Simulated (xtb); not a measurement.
xtb input (GFN2-xTB):

```bash
xtb mol.xyz --gfn 2 --ohess tight --chrg 0 --uhf 1
```
mol.xyz:
```
10

C     -1.43254705    -0.02510817     0.31524820
C     -0.25489818     0.22237174    -0.68629563
C      1.01521070    -0.17362648    -0.07036491
O      1.18539983    -0.75909573     1.02036592
O      2.08554441     0.07037098    -0.89775226
H     -1.30944856     0.48151801     1.22951985
H     -1.51773496    -1.14691517     0.51431758
H     -2.40360216     0.27462958    -0.18781562
H     -0.19460234     1.34769408    -0.85845670
H      2.85569245    -0.30582139    -0.40973683
```

End of the output:

```
   ------------------------------------------------------------------------
    298.15    0.678051E-02    0.808526E-01    0.356680E-01    0.451845E-01
   ------------------------------------------------------------------------

         :::::::::::::::::::::::::::::::::::::::::::::::::::::
         ::                  THERMODYNAMIC                  ::
         :::::::::::::::::::::::::::::::::::::::::::::::::::::
         :: total free energy         -17.002504733697 Eh   ::
         ::.................................................::
         :: total energy              -17.047689270761 Eh   ::
         :: zero point energy           0.074072069389 Eh   ::
         :: G(RRHO) w/o ZPVE           -0.028887532326 Eh   ::
         :: G(RRHO) contrib.            0.045184537064 Eh   ::
         :::::::::::::::::::::::::::::::::::::::::::::::::::::

optimized geometry written to: xtbopt.xyz

           -------------------------------------------------
          | TOTAL ENERGY              -17.047689270761 Eh   |
          | TOTAL ENTHALPY            -16.966836688937 Eh   |
          | TOTAL FREE ENERGY         -17.002504733697 Eh   |
          | GRADIENT NORM               0.000058898221 Eh/α |
          | HOMO-LUMO GAP               4.852287950346 eV   |
           -------------------------------------------------

------------------------------------------------------------------------
------------------------------------------------------------------------
 total:
 SCF:
 ANC optimizer:
 analytical hessian:
```
